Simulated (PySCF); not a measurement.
CH9ClGe2Si

The system: CH9ClGe2Si, a small molecule; neutral, singlet. The structure, one conformer, was relaxed in the gas phase by PBE0-D3(BJ)/def2-SVP. No frequency run checks that it is a minimum.

SMILES: [SiH3][CH2][GeH]([Cl])[GeH3]

```xyz
14

Ge   -0.431   -0.300   -1.242
C     1.337   -0.442   -0.427
Si    1.676    0.756    0.987
Ge   -2.269   -0.466    0.329
Cl   -0.580    1.710   -2.084
H    -0.558   -1.262   -2.441
H     2.085   -0.303   -1.225
H     1.443   -1.476   -0.055
H     0.690    0.516    2.087
H     1.549    2.170    0.529
H     3.052    0.538    1.530
H    -2.233    0.747    1.271
H    -2.152   -1.759    1.159
H    -3.599   -0.479   -0.441
```
(Å; atoms numbered from 1)

Shieldings: GIAO PBE0/pcSseg-1. Shifts are against computed references at the same level: C TMS (σ 184.4 ppm), H TMS (σ 31.27 ppm), Si TMS (σ 352.0 ppm). Core levels by delta-SCF with SCAN, pcX-2 on the ionised atom and pcseg-1 elsewhere, spin-free X2C (2p3/2 is the spin-free 2p value less a third of a first-order spin-orbit splitting); from the vacuum level, for chosen atoms.

Question: Give the NMR and core-level values of the distinct atoms.

Answer: 
| atoms | bonded to | σ (ppm) | δ (ppm) | core level (eV) |
| --- | --- | --- | --- | --- |
| Ge1 | 1 C + 1 Cl + 1 Ge + 1 H | 1295.7 | - | - |
| C2 | 1 Ge + 1 Si + 2 H | 185.8 | -1.4 | 1s 290.18 |
| Si3 | 1 C + 3 H | 422.1 | -70.1 | 2p3/2 106.74 |
| Ge4 | 1 Ge + 3 H | 1649.3 | - | - |
| Cl5 | 1 Ge | 992.6 | - | 2p3/2 205.11 |
| H6 | 1 Ge | 25.46 | 5.81 | - |
| H7 | 1 C | 30.58 | 0.69 | - |
| H8 | 1 C | 31.25 | 0.02 | - |
| H9 H10 H11 | 1 Si | 27.17 | 4.10 | - |
| H12 H13 H14 | 1 Ge | 27.50 | 3.77 | - |

Values are those of this one static structure, with the three H of a rotating XH3 group averaged; atoms that internal rotation interchanges would show their mean in an NMR spectrum.

Question: By CAM-B3LYP/def2-SVPD (TDDFT singlets, Tamm-Dancoff triplets, ionisation by delta-SCF), where does absorption start, and what does vertical ionisation take?

Answer: The lowest singlet lies at 6.28 eV (f 0.034), the strongest of the first 6 at 7.23 eV (f 0.313), the lowest triplet at 5.72 eV; vertical ionisation takes 9.91 eV.

Shieldings and excitations lack spin-orbit coupling, which matters at and next to atoms heavier than Zn.

Cost: 3 timed runs behind this (inputs of 14 atoms) needed 38 s to 3 min of wall time each, on one thread of Intel Xeon Platinum 8259CL. For example: PBE0/pcSseg-1 NMR shielding, 42 s; TDDFT CAM-B3LYP/def2-SVPD, 3 min. Each time covers all that its run computed. The hosts were shared with other jobs.
